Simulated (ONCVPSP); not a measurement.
**curium (Cm) ONCV: all-electron and pseudo phase curves**

```json
{"Element": "curium", "Generator": "ONCVPSP 4.0.1", "Type": "optimised norm-conserving Vanderbilt (ONCV)", "Functional": "PBEsol", "Relativity": "scalar-relativistic", "Frozen core": "[Xe] 4f14 5d10 6s2", "Valence charge": "16", "Reference configuration": "5f8 6p6 7s2", "Partial waves": "7s: rc 3.60 bohr, ncon 4, nbas 8, qcut 1.5 1/bohr, 2 projectors, debl 3.3 Ha; 6p: rc 2.75 bohr, ncon 5, nbas 9, qcut 4.3 1/bohr, 2 projectors, debl 0.5 Ha; d scattering state at 0.06 Ha: rc 3.95 bohr, ncon 4, nbas 8, qcut 2.3 1/bohr, 2 projectors, debl 0.7 Ha; 5f: rc 1.45 bohr, ncon 3, nbas 7, qcut 11.8 1/bohr, 2 projectors, debl 3.4 Ha", "Local potential": "polynomial inside 1.00 bohr (lpopt 5, dvloc0 0 Ha)", "Core correction": "Teter function, fcfact 4.5, rcfact 1.1"}
```

In the p channel the program set the typed energies aside and used -0.858, 0.250 Ha. In the d channel the program set the typed energies aside and used -0.039, 0.661 Ha.

The phase is arctan(r·R′/R) of the radial function R(r), unwrapped; energies in Ha, scanned from -2 to 5 Ha. A pole is an energy at which the radial function vanishes at the test radius. The pseudo phase is shifted by a multiple of π to meet the all-electron one at the reference energy, and phase errors are pseudo minus all-electron; the curves can meet again beyond the range given. Levels narrower than the energy grid can be missing from the lists of poles. n/a: not evaluated, since a narrow level or a reset projector energy made the automatic matching unsafe.

**Question.** For each channel, where are the poles, and over which energies does the pseudopotential scatter like the atom?

**Answer.**

```csv
channel,radius (bohr),reference energy (Ha),"poles, all-electron","poles, pseudo",unbroken range about the reference energy with phases within 0.05 rad,phase error 1 Ha above the reference energy (rad)
s,3.65,-0.14,"0.41, 2.82","0.38, 2.79, 4.06",n/a,n/a
p,2.79,-0.86,"-0.70, 2.63","-0.70, 2.58",below 3.7,-0.000
d,4.02,-0.04,"0.12, 1.50, 3.79","0.12, 1.59",below 1.9,+0.004
f,1.47,-0.11,1.10,1.10,below 4.7,-0.001
```

Note: ghosts flagged at negative energy: s at -375.8 eV, s at -24.8 eV, p at -121.8 eV, d at -55.8 eV; GHOST(+) flagged for s at 105.0 eV, d at 153.8 eV. A true bound ghost makes a file unfit for plane-wave use.

Phases in the p channel:

```json
{"E (Ha)": "-1.98", "all-electron": "1.300", "pseudo": "1.300"}
{"E (Ha)": "-1.80", "all-electron": "1.270", "pseudo": "1.270"}
{"E (Ha)": "-1.62", "all-electron": "1.226", "pseudo": "1.226"}
{"E (Ha)": "-1.44", "all-electron": "1.151", "pseudo": "1.151"}
{"E (Ha)": "-1.26", "all-electron": "0.986", "pseudo": "0.986"}
{"E (Ha)": "-1.08", "all-electron": "0.319", "pseudo": "0.318"}
{"E (Ha)": "-0.90", "all-electron": "-1.190", "pseudo": "-1.190"}
{"E (Ha)": "-0.72", "all-electron": "-1.554", "pseudo": "-1.554"}
{"E (Ha)": "-0.54", "all-electron": "-1.688", "pseudo": "-1.688"}
{"E (Ha)": "-0.36", "all-electron": "-1.777", "pseudo": "-1.777"}
{"E (Ha)": "-0.18", "all-electron": "-1.861", "pseudo": "-1.861"}
{"E (Ha)": "0.00", "all-electron": "-1.962", "pseudo": "-1.962"}
{"E (Ha)": "0.18", "all-electron": "-2.111", "pseudo": "-2.111"}
{"E (Ha)": "0.36", "all-electron": "-2.372", "pseudo": "-2.372"}
{"E (Ha)": "0.54", "all-electron": "-2.877", "pseudo": "-2.877"}
{"E (Ha)": "0.72", "all-electron": "-3.574", "pseudo": "-3.575"}
{"E (Ha)": "0.90", "all-electron": "-4.042", "pseudo": "-4.043"}
{"E (Ha)": "1.08", "all-electron": "-4.280", "pseudo": "-4.281"}
{"E (Ha)": "1.26", "all-electron": "-4.412", "pseudo": "-4.413"}
{"E (Ha)": "1.44", "all-electron": "-4.495", "pseudo": "-4.496"}
{"E (Ha)": "1.62", "all-electron": "-4.552", "pseudo": "-4.553"}
{"E (Ha)": "1.80", "all-electron": "-4.594", "pseudo": "-4.596"}
{"E (Ha)": "1.98", "all-electron": "-4.627", "pseudo": "-4.630"}
{"E (Ha)": "2.16", "all-electron": "-4.655", "pseudo": "-4.658"}
{"E (Ha)": "2.34", "all-electron": "-4.679", "pseudo": "-4.682"}
{"E (Ha)": "2.52", "all-electron": "-4.700", "pseudo": "-4.705"}
{"E (Ha)": "2.70", "all-electron": "-4.720", "pseudo": "-4.726"}
{"E (Ha)": "2.88", "all-electron": "-4.740", "pseudo": "-4.748"}
{"E (Ha)": "3.06", "all-electron": "-4.759", "pseudo": "-4.771"}
{"E (Ha)": "3.24", "all-electron": "-4.780", "pseudo": "-4.796"}
{"E (Ha)": "3.42", "all-electron": "-4.803", "pseudo": "-4.827"}
{"E (Ha)": "3.60", "all-electron": "-4.830", "pseudo": "-4.868"}
{"E (Ha)": "3.78", "all-electron": "-4.863", "pseudo": "-4.928"}
{"E (Ha)": "3.96", "all-electron": "-4.907", "pseudo": "-5.033"}
{"E (Ha)": "4.14", "all-electron": "-4.970", "pseudo": "-5.271"}
{"E (Ha)": "4.32", "all-electron": "-5.073", "pseudo": "-6.054"}
{"E (Ha)": "4.50", "all-electron": "-5.274", "pseudo": "-7.142"}
{"E (Ha)": "4.68", "all-electron": "-5.761", "pseudo": "-7.493"}
{"E (Ha)": "4.86", "all-electron": "-6.683", "pseudo": "-7.627"}
```

Cost: the ONCVPSP run behind this took 5.3 s on one thread (processor not recorded).
